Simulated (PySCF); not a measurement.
Isomers of C4H12FNSi3, one GFN2-xTB conformer each. Single-point energies are computed at PBE0/pcSseg-1 (PySCF, gas phase, no added dispersion term), electronic only.

| SMILES | GFN2-xTB relative energy (kJ/mol) |
| --- | --- |
| CN(C[SiH3])[Si@H](F)C#C[SiH3] | 69.9 |
| C#C[Si@@H](F)N[SiH2][SiH2]CC | 64.7 |
| C[C@@H](C#N)C[SiH2][SiH2][SiH2]F | 98.9 |
| FC1CC2(C1)[SiH2]N([SiH3])[SiH2]2 | 0.0 |
| F[C@@H]1C=CC[Si@@H]1N([SiH3])[SiH3] | 8.4 |

Conformers: `[CH3:1][N:2]([CH2:3][SiH3:4])[Si@H:5]([F:6])[C:7]#[C:8][SiH3:9]` with C1–N2–C3–Si4 66°, C1–N2–Si5–F6 165°; `[CH:1]#[C:2][Si@@H:3]([F:4])[NH:5][SiH2:6][SiH2:7][CH2:8][CH3:9]` with C2–Si3–N5–Si6 -168°, Si3–N5–Si6–Si7 41°, N5–Si6–Si7–C8 62°, Si6–Si7–C8–C9 173°; `[CH3:1][C@@H:2]([C:3]#[N:4])[CH2:5][SiH2:6][SiH2:7][SiH2:8][F:9]` with C1–C2–C5–Si6 173°, C2–C5–Si6–Si7 173°, C5–Si6–Si7–Si8 -170°, Si6–Si7–Si8–F9 -30°; `[F:1][C@@H:2]1[CH:3]=[CH:4][CH2:5][Si@@H:6]1[N:7]([SiH3:8])[SiH3:9]` with C5–Si6–N7–Si8 55°, F1–C2–C3–C4 -132°, C3–C4–C5–Si6 7°, C4–C5–Si6–N7 110°, F1–C2–Si6–C5 131°.

What does PBE0/pcSseg-1 give for the same structures?

```json
{"SMILES": "C#C[Si@@H](F)N[SiH2][SiH2]CC", "PBE0/pcSseg-1 E (Eh)": "-1181.98704", "PBE0/pcSseg-1 (kJ/mol)": "0.0", "GFN2-xTB (kJ/mol)": "64.7", "point group": "C1"}
{"SMILES": "C[C@@H](C#N)C[SiH2][SiH2][SiH2]F", "PBE0/pcSseg-1 E (Eh)": "-1181.96974", "PBE0/pcSseg-1 (kJ/mol)": "45.4", "GFN2-xTB (kJ/mol)": "98.9", "point group": "C1"}
{"SMILES": "F[C@@H]1C=CC[Si@@H]1N([SiH3])[SiH3]", "PBE0/pcSseg-1 E (Eh)": "-1181.96565", "PBE0/pcSseg-1 (kJ/mol)": "56.2", "GFN2-xTB (kJ/mol)": "8.4", "point group": "C1"}
{"SMILES": "FC1CC2(C1)[SiH2]N([SiH3])[SiH2]2", "PBE0/pcSseg-1 E (Eh)": "-1181.95624", "PBE0/pcSseg-1 (kJ/mol)": "80.9", "GFN2-xTB (kJ/mol)": "0.0", "point group": "near Cs"}
{"SMILES": "CN(C[SiH3])[Si@H](F)C#C[SiH3]", "PBE0/pcSseg-1 E (Eh)": "-1181.94174", "PBE0/pcSseg-1 (kJ/mol)": "118.9", "GFN2-xTB (kJ/mol)": "69.9", "point group": "C1"}
```

GFN2-xTB puts FC1CC2(C1)[SiH2]N([SiH3])[SiH2]2 lowest instead; measured from each level's own lowest isomer, the values differ by up to 80.9 kJ/mol (FC1CC2(C1)[SiH2]N([SiH3])[SiH2]2: 0.0 against 80.9). As drawn, the lowest has an N–H bond and an Si–Si bond, which the highest lacks.

Which frontier levels, dipoles and rotational constants go with these structures?

```json
{"SMILES": "C#C[Si@@H](F)N[SiH2][SiH2]CC", "HOMO (eV, PBE0/pcSseg-1)": "-7.56", "LUMO (eV)": "-0.51", "dipole (D)": "2.11", "A, B, C (MHz)": "1470, 511.6, 427.6"}
{"SMILES": "C[C@@H](C#N)C[SiH2][SiH2][SiH2]F", "HOMO (eV, PBE0/pcSseg-1)": "-8.41", "LUMO (eV)": "-1.04", "dipole (D)": "4.45", "A, B, C (MHz)": "2215, 329.3, 309.2"}
{"SMILES": "F[C@@H]1C=CC[Si@@H]1N([SiH3])[SiH3]", "HOMO (eV, PBE0/pcSseg-1)": "-7.39", "LUMO (eV)": "-0.25", "dipole (D)": "1.76", "A, B, C (MHz)": "1399, 825.0, 583.8"}
{"SMILES": "FC1CC2(C1)[SiH2]N([SiH3])[SiH2]2", "HOMO (eV, PBE0/pcSseg-1)": "-7.43", "LUMO (eV)": "-0.82", "dipole (D)": "1.12", "A, B, C (MHz)": "2816, 494.5, 457.5"}
{"SMILES": "CN(C[SiH3])[Si@H](F)C#C[SiH3]", "HOMO (eV, PBE0/pcSseg-1)": "-6.47", "LUMO (eV)": "-0.88", "dipole (D)": "2.14", "A, B, C (MHz)": "2225, 360.5, 325.8"}
```

Run times: 5 timed runs behind this (PBE0/pcSseg-1 NMR shielding; inputs of 21 atoms) took 61 s to 4.4 min of wall time each (median 2 min), on one thread of various Arm Neoverse and Intel Xeon processors. The hosts were shared with other jobs, which can slow a run.
